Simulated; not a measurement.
Reactions of CH4GeO (`C[O][GeH]`).

Isolated molecules relaxed with PBE0-D4/def2-TZVP; ΔE leaves out vibrations. CCSD(T)/CBS is the MP2 limit (def2-TZVPP, def2-QZVPP) plus CCSD(T) − MP2 in def2-TZVPP, frozen cores. This one scheme is used for every species. Double bonds are as drawn, so ΔE can hold a change between cis and trans. Functionals use def2-TZVPP. B3LYP here is the variant with VWN-RPA as its local correlation; programs differ in this. For Br, Ge, Sc outer-core shells are correlated without core-valence functions, which leaves a few kJ/mol of doubt a bond. Scalar relativity is left out up to krypton. Each species was taken in one conformer, which may not be the lowest. Close contacts that the SMILES don't draw, and that count in the energies: H···Sc 2.60 Å in `C[N](C)[Sc]1234([N](C)C)[C@@H]5[C@H]1[C@H]2[C@@]3(C)[C@@H]54`.

| reaction | CCSD/CBS(def2) (eV) | PBE0-D4 (eV) | MP2/CBS(def2) (eV) | B3LYP-D4 (eV) | CCSD(T)/CBS(def2) (eV) |
| --- | --- | --- | --- | --- | --- |
| `C[O][GeH]` + `N/C=C/[SiH3]` → `C/C(N)=C\[SiH3]` + `[OH][GeH]` | -0.65 | -0.64 | -0.72 | -0.56 | -0.66 |
| `C[O][GeH]` + `[NH2][GeH]([F])[Cl]` → `C[O][Ge][Cl]` + `[NH2][GeH2][F]` | -0.74 | -0.75 | -0.80 | -0.79 | -0.75 |
| `C[O][GeH]` + `CNC` → `C[N](C)[GeH]` + CH₃OH | -0.05 | -0.05 | -0.13 | 0.00 | -0.08 |
| `C[O][GeH]` + `O[SiH2]C(O)(F)F` → `C[O][Ge][OH]` + `OC(F)(F)[SiH3]` | -0.16 | -0.19 | -0.23 | -0.18 | -0.19 |
| `C[O][GeH]` + `CC(C)[CH2][AlH2]` → `C[CH](C)[GeH]` + `CO[CH2][AlH2]` | 1.66 | 1.66 | 1.74 | 1.69 | 1.68 |
| `C[O][GeH]` + `C[N](C)[Sc]1234([N](C)C)[C@@H]5[C@H]1[C@H]2[C@@]3(C)[C@@H]54` → `C[N](C)[GeH]` + `C[O][Sc]1234([N](C)C)[C@@H]5[C@H]1[C@H]2[C@@]3(C)[C@@H]54` | -1.00 | -0.99 | -1.00 | -0.98 | -0.99 |
| `C[O][GeH]` + CH₄ → `[CH3][GeH]` + CH₃OH | 1.09 | 1.11 | 1.16 | 1.23 | 1.13 |
| `C[O][GeH]` + `OBN([SiH3])[SiH3]` → `[SiH3][N]([SiH3])[GeH]` + `COBO` | -0.26 | -0.24 | -0.27 | -0.22 | -0.26 |
| `C[O][GeH]` + `C[Si]Br` → `[GeH][Br]` + `CO[Si]C` | -0.45 | -0.45 | -0.40 | -0.48 | -0.42 |
| `C[O][GeH]` + `[OH][Al]([F])[SH]` → `[OH][GeH]` + `C[O][Al]([F])[SH]` | 0.07 | 0.08 | 0.09 | 0.08 | 0.09 |

Largest T1 diagnostic: 0.016, for `C[O][GeH]`.

Wall times of runs on species here (3 to 32 atoms): PBE0-D4/def2-TZVPP single point (28 runs), 0.25 to 12 s each on 2 to 11 threads, plus one NVIDIA H100 GPU for 2 of the runs; CCSD(T)/def2-QZVPP single point (7 runs), 2 to 87 s each on 2 threads, plus one NVIDIA H100 GPU for 5 of the runs; PBE0-D4/def2-TZVP relaxation (28 runs), 0.85 s to 2.6 min each on 2 to 11 threads, plus one NVIDIA H100 GPU for 3 of the runs; PBE0-D4/def2-TZVP vibrational analysis (22 runs), 1.7 s to 8.3 min each on 2 to 4 threads. They ran on various AMD EPYC and Arm Neoverse processors (where recorded). Some hosts and some GPUs were shared, so the times are rough. The program was a development build.
